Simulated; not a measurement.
Which isomer of C2H6AlO gives these data?

These gas-phase data were calculated for one isomer of C2H6AlO at B3LYP/6-31G* (harmonic, unscaled wavenumbers; equilibrium rotational constants with average atomic masses):

```
rotational constants            : 23.65, 2.696, 2.496 GHz
all wavenumbers above 1500 cm⁻¹ : 3136, 3111, 3074, 3061, 3035, 3003, 1535, 1528, 1517
```

Candidates:

(1) `C[CH2][Al][OH]`, a doublet
(2) `C[O][Al][CH3]`, a doublet

Q: Assign the data to one candidate and say why.

A: Candidate (2). No mode falls between 3300 and 4000 cm⁻¹, where the O–H stretch of (1) would stand.

The same quantities for all candidates:

|  | rotational constants (GHz) | wavenumbers above 1500 cm⁻¹ | E above the lowest, B3LYP/6-31G* (kcal/mol) |
| --- | --- | --- | --- |
| (1) | 22.73, 2.545, 2.356 | 3824, 3104, 3087, 3055, 3032, 3014, 1537, 1529 | 0.0 |
| (2) | 23.65, 2.696, 2.496 | 3136, 3111, 3074, 3061, 3035, 3003, 1535, 1528, 1517 | 3.4 |

Each candidate is one conformer. Open shells are spin-unrestricted. Programs: an electronic-structure code.

Time and hardware: 4 timed runs behind this (inputs of 10 atoms) took 2.8 to 3.5 min of wall time each, on one thread of Arm Neoverse V1. Launch command: `dft run input.yaml --threads 1 --pin off --max-ram 2610MiB --events-out events.jsonl --progress --plain --runs-dir runs`. The hosts were shared, and the program was a development build.
